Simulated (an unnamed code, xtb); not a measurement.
C4H7FGe: 11 structures ranked

11 gas-phase structures of C4H7FGe, from a drawn sample of its isomers (lower ones may exist). Each was relaxed with GFN2-xTB:

A. `C=[C]([GeH3])/C=C/F`, a singlet
B. `C=[C]([GeH3])/C=C\F`, a singlet
C. `C=C/C=[C](/F)[GeH3]`, a singlet
D. `C=C(F)[C](=C)[GeH3]`, a singlet
E. `C=C/[C]([GeH3])=C/F`, a singlet
F. `C=C/C=[C](\F)[GeH3]`, a singlet
G. `C=C/C(F)=[CH]\[GeH3]`, a singlet
H. `C=C(F)/C=[CH]\[GeH3]`, a singlet
I. `C=C/[C]([GeH3])=C\F`, a singlet
J. `C=C(F)/C=[CH]/[GeH3]`, a singlet
K. `F/C=C/C=[CH]/[GeH3]`, a singlet

Problem. Which do you expect lowest at r2SCAN-D4/def2-SVP, and how would the others follow?

Solution. Calculated order at r2SCAN-D4/def2-SVP: G (0.0), H (0.9), J (1.1), D (1.2), I (2.4), E (3.3), K (3.9), B (4.1), F (4.4), A (4.9), C (5.2) kcal/mol. Less than 1 kcal/mol parts G and H; H and J; J and D; I and E; E and K; K and B; B and F; F and A; A and C, so the order within those pairs means little.

Energies above the lowest of each column, in kcal/mol; the last columns are at PBE0-D3(BJ)/def2-SVP geometries and were run for some of them only (a dash: not run or not comparable):

```
structure  GFN2-xTB  HF/STO-3G  r2SCAN-D4/def2-SVP  PBE0-D3(BJ)/def2-SVP  CCSD(T)/def2-SVP + ΔMP2/def2-TZVPP
        G       2.4        0.0                 0.0                   0.0                                 0.0
        H       0.0        0.2                 0.9                   0.7                                 1.1
        J       4.5        0.2                 1.1                   0.0                                 0.1
        D       4.0        2.6                 1.2                   1.2                                 0.3
        I       3.8        2.2                 2.4                   1.9                                 1.3
        E       2.6        1.9                 3.3                     –                                   –
        K       4.2        1.1                 3.9                     –                                   –
        B       2.2        3.2                 4.1                     –                                   –
        F       3.8        1.3                 4.4                     –                                   –
        A       4.5        4.3                 4.9                     –                                   –
        C       2.1        2.2                 5.2                     –                                   –
```

CCSD(T)/def2-SVP + ΔMP2/def2-TZVPP puts G lowest of those it was run on, with D and J within 1 kcal/mol; GFN2-xTB picks H. CCSD(T)/def2-SVP + ΔMP2/def2-TZVPP orders those it was run on as G (0.0), J (0.1), D (0.3), H (1.1), I (1.3) kcal/mol. Less than 1 kcal/mol parts G and J; J and D; D and H; H and I, so the order within those pairs means little. Some further structures that were screened fall inside this span and aren't listed. Flexible structures stand in one conformer each, not always the lowest. Frequencies (GFN2-xTB) were run for D, G, H, I, J alone. ΔMP2 is the change of the MP2 energy from the smaller to the larger basis.

Over these structures GFN2-xTB departs from r2SCAN-D4/def2-SVP by 1.6 kcal/mol on average once a common shift is removed. The r2SCAN-D4/def2-SVP energy: about 6 s on a shared host (unnamed code).

Hardware for the timed runs behind this: 2 threads of AMD EPYC (Zen 3). The machines were shared with other jobs. The unnamed code was a development build.
